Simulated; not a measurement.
Sr3+, configuration [Ar] 3d10 4s2 4p5 (the NIST ground configuration).

Method: scalar-relativistic Kohn-Sham, BLYP, spin-unpolarised, spherical densities, finite nucleus; Fermi nuclear charge, rms radius 4.224 fm; computed with a radial shooting solver on a logarithmic mesh with Libxc functionals.

Energy parts (eV):
| part | energy |
|---|---|
| total | -86470.673 |
| kinetic | 88678.574 |
| electron-nucleus | -207197.508 |
| Hartree | 34893.850 |
| exchange-correlation | -2845.589 |

Orbitals (lengths in bohr, moments of r in powers of bohr; r(90%) holds 90 % of the orbital's charge):
[
 {"orbital": "1s", "occ.": "2", "eigenvalue (eV)": "-15971.32", "<r^2>": "0.002067", "r(90%)": "0.0701", "<1/r>": "39.00"},
 {"orbital": "2s", "occ.": "2", "eigenvalue (eV)": "-2188.904", "<r^2>": "0.03507", "r(90%)": "0.267", "<1/r>": "8.703"},
 {"orbital": "2p", "occ.": "6", "eigenvalue (eV)": "-1948.723", "<r^2>": "0.02765", "r(90%)": "0.245", "<1/r>": "8.498"},
 {"orbital": "3s", "occ.": "2", "eigenvalue (eV)": "-363.6722", "<r^2>": "0.2780", "r(90%)": "0.730", "<1/r>": "2.918"},
 {"orbital": "3p", "occ.": "6", "eigenvalue (eV)": "-286.1702", "<r^2>": "0.2900", "r(90%)": "0.757", "<1/r>": "2.764"},
 {"orbital": "3d", "occ.": "10", "eigenvalue (eV)": "-158.1248", "<r^2>": "0.3017", "r(90%)": "0.807", "<1/r>": "2.510"},
 {"orbital": "4s", "occ.": "2", "eigenvalue (eV)": "-68.8630", "<r^2>": "1.985", "r(90%)": "1.93", "<1/r>": "1.017"},
 {"orbital": "4p", "occ.": "5", "eigenvalue (eV)": "-49.9879", "<r^2>": "2.550", "r(90%)": "2.21", "<1/r>": "0.8887"}
]

The highest occupied level is 4p at -49.988 eV. For comparison, the ionisation energy in NIST's Atomic Spectra Database is 56.280 eV (semi-empirical). In exact Kohn-Sham theory the highest level is minus the ionisation energy, but local and semilocal functionals leave it too shallow, through self-interaction and a potential that decays too fast; potentials with the right tail come closer. Summed over all electrons, <r^2> = 22.27 bohr^2, which gives a Langevin (diamagnetic) susceptibility term of -17.6 x 10^-6 cm^3/mol. The electron density at the nucleus is 6.2e+04 e/bohr^3 (large components only).

Run on one thread of a shared host, so times are rough (Arm Neoverse V2): 0.09 s of CPU time, 0.09 s wall, 17 iterations on 2189 mesh points.

Beside tabulated values, note that spin-unpolarised runs miss the spin-polarisation part of the exchange energy of open shells.
